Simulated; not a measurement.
Consider the ligand exchange at the Si–C bond: `C=C(F)[SiH2]O` + `PS` → `O[SiH2]PS` + `C=CF`.

Isolated molecules relaxed with PBE0-D4/def2-TZVP; ΔE leaves out vibrations. CCSD(T)/CBS adds triple-zeta CCSD(T) − MP2 to the extrapolated MP2 energy (def2 sets, frozen cores). This one scheme is used for every species. Functionals use def2-TZVPP. B3LYP here is the variant with VWN-RPA as its local correlation; programs differ in this. One conformer a species, not always the lowest.

```tsv
level	ΔE (kcal/mol)
B3LYP-D4	-6.1
ωB97X-V	-5.7
PBE	-7.4
PBE0	-7.2
SCS-MP2/def2-TZVPP	-5.1
SCS-MP2/def2-QZVPP	-5.5
HF/CBS(def2)	-3.4
CCSD/CBS(def2)	-5.8
```

Problem. What does CCSD(T)/CBS give? (Best estimate.)

Solution. Computed: -6.3 kcal/mol. The listed levels differ from it by 0.2, 0.6, -1.1, -0.9, 1.2, 0.8, 2.9, 0.5 kcal/mol.

Largest T1 diagnostic among the species: 0.013.

The D4 term adds −1.1 kcal/mol with B3LYP and −0.6 kcal/mol with PBE0; it sums over pairs of atoms, weighted by their polarisabilities, and B3LYP, whose exchange is more repulsive, gets the larger term. In def2-TZVPP, CCSD(T) changes the Hartree–Fock value by −2.2 kcal/mol (the triples alone add −0.5 kcal/mol) and MP2 changes it by −2.8 kcal/mol.

CCSD(T)/CBS has its own doubt, a few kJ/mol and more with outer-core shells, so smaller differences from it don't rank the levels.

Wall times of runs on species here (5 to 10 atoms): PBE0-D4/def2-TZVPP single point (4 runs), 1.1 to 3.6 s each on 2 to 4 threads; CCSD(T)/def2-QZVPP single point, 47 s on 2 threads. They ran on Arm Neoverse V1 or Intel Xeon at 2.6 GHz (where recorded). Some hosts were shared, and the program was a development build.
